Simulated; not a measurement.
Reaction (redistribution): `Cl[SiH2]I` + `BCBCC` → `CC[SiH2]I` + `BCBCl`

Gas-phase electronic energies from the program, PBE0-D4/def2-TZVP geometries. CCSD(T)/CBS is the MP2 limit (def2-TZVPP, def2-QZVPP) plus CCSD(T) − MP2 in def2-TZVPP, frozen cores. DFT in def2-TZVPP. Elements past krypton have def2 core potentials. For I outer-core shells are correlated without core-valence functions, which leaves a few kJ/mol of doubt a bond. Each species was taken in one conformer, which may not be the lowest.

| level | ΔE (kJ/mol) |
| --- | --- |
| r2SCAN | -5.6 |
| PBE0 | -5.9 |
| HF/def2-TZVPP | -2.1 |
| MP2/def2-QZVPP | -7.8 |

Task: What does CCSD(T)/CBS give? (Best estimate.)

Result: The calculation gave: -6.3 kJ/mol. The listed levels differ from it by 0.7, 0.4, 4.2, -1.5 kJ/mol.

Largest T1 diagnostic among the species: 0.012.

In def2-TZVPP, CCSD(T) changes the Hartree–Fock value by −9.0 kJ/mol (the triples alone add −2.0 kJ/mol) and MP2 changes it by −8.9 kJ/mol.

CCSD(T)/CBS has its own doubt, a few kJ/mol and more with outer-core shells, so smaller differences from it don't rank the levels.

Wall times of runs on species here (5 to 15 atoms): PBE0-D4/def2-TZVPP single point (4 runs), 1.4 to 3.8 s each; CCSD(T)/def2-TZVPP single point (4 runs), 8.5 s to 13 min each. They ran on 2 to 4 threads of Arm Neoverse V1 (where recorded). Some hosts were shared, and the program was a development build.
